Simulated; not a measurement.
Reactions of C6H14, SMILES `CCCC(C)C`.

Calculated with an electronic-structure code (gas phase, PBE0-D4/def2-TZVP geometries, no zero-point term in ΔE). CBS: MP2 limit from def2 TZ/QZ plus the TZ coupled-cluster correction, frozen cores. This one scheme is used for every species. Functionals use def2-TZVPP. def2 core potentials past Kr. For Ga, Sb, Se, Ti outer-core shells are correlated without core-valence functions, which leaves a few kJ/mol of doubt a bond. Scalar relativity is left out up to krypton. Each species was taken in one conformer, which may not be the lowest.

```json
{"reaction": "`CCCC(C)C` + `[SbH3]` → `C[CH](C)[SbH2]` + `CCC`", "ωB97M-V (kcal/mol)": "-0.9", "PBE0-D4 (kcal/mol)": "-1.6"}
{"reaction": "`CCCC(C)C` + `OC[SeH]` → `C[Se]CO` + `CCC(C)C`", "ωB97M-V (kcal/mol)": "-1.8", "PBE0-D4 (kcal/mol)": "-1.9"}
{"reaction": "`CCCC(C)C` + `CC(C)CCS` → `CC(C)CCSCCC(C)C` + CH₄", "ωB97M-V (kcal/mol)": "-1.7", "PBE0-D4 (kcal/mol)": "-1.8"}
{"reaction": "`CCCC(C)C` + `CO[Si](N)(F)Cl` → `CN[Si](F)(Cl)OC` + `CCC(C)C`", "ωB97M-V (kcal/mol)": "9.3", "PBE0-D4 (kcal/mol)": "8.8"}
{"reaction": "`CCCC(C)C` + `N[Si](Cl)(Cl)Cl` → `CC(C)N[Si](Cl)(Cl)Cl` + `CCC`", "ωB97M-V (kcal/mol)": "3.6", "PBE0-D4 (kcal/mol)": "3.1"}
{"reaction": "`CCCC(C)C` + `[SH][Ti]([Cl])([Cl])[Cl]` → `C[S][Ti]([Cl])([Cl])[Cl]` + `CCCCC`", "ωB97M-V (kcal/mol)": "2.6", "PBE0-D4 (kcal/mol)": "1.5"}
{"reaction": "`CCCC(C)C` + `OC(O)[SeH]` → `C[Se]C(O)O` + `CCCCC`", "ωB97M-V (kcal/mol)": "-1.8", "PBE0-D4 (kcal/mol)": "-1.5"}
{"reaction": "`CCCC(C)C` + `[OH][GaH2]` → `CC[O][GaH2]` + `CC(C)C`", "ωB97M-V (kcal/mol)": "11.1", "PBE0-D4 (kcal/mol)": "10.7"}
{"reaction": "`CCCC(C)C` + `BN` → `BNCC` + `CC(C)C`", "ωB97M-V (kcal/mol)": "4.7", "PBE0-D4 (kcal/mol)": "4.1"}
{"reaction": "`CCCC(C)C` + H–F → `CCCF` + `CCC`", "ωB97M-V (kcal/mol)": "7.9", "PBE0-D4 (kcal/mol)": "8.4"}
```

Task: Give the CCSD(T)/CBS values in the same order. (An estimate is asked.)

Result: the program gave: -3.0, -2.0, -1.9, 9.7, 4.1, 1.9, -1.8, 11.8, 4.8, 11.1 kcal/mol.

Largest T1 diagnostic: 0.026, for `[SH][Ti]([Cl])([Cl])[Cl]`, so its coupled-cluster energy is less sure.

Wall times of runs on species here (2 to 33 atoms): PBE0-D4/def2-TZVPP single point (26 runs), 0.15 to 21 s each on 2 to 11 threads, plus one NVIDIA H100 GPU for 7 of the runs; PBE0-D4/def2-TZVP vibrational analysis (19 runs), 1.2 s to 3.7 min each on 2 to 8 threads, plus one NVIDIA H100 GPU for one of the runs. They ran on various AMD EPYC, Arm Neoverse and Intel Xeon processors (where recorded). Some hosts and some GPUs were shared, so the times are rough. The program was a development build.
